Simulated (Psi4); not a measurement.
Br3Hf, charge -1, singlet, geometry from GFN2-xTB of the parent state (such geometries of metal compounds can be far from the true shape) (the multiplicity is a formal guess) (core potentials on Hf) (a gas-phase anion, which may not be bound at this level).

Input for Psi4:
```
memory 2 GB

molecule {
-1 1
Hf   -0.01125873    0.01088523    0.02408226
Br   -1.91584770   -1.50559707   -0.23864416
Br   -0.04527289    2.21354387   -1.04518892
Br    1.98428140   -0.73033928    1.23429245
}

set {
  basis def2-svp
}

energy('svwn')
print_variables()
```

### Question
What is the computed total energy (SVWN/def2-SVP (Psi4))?

### Answer
-7761.4890 Eh

### Question
Estimate the number of basis functions that SVWN/def2-SVP returns for this input.

### Answer
128

A gas-phase anion may not be bound at this level; its values then depend on the basis.
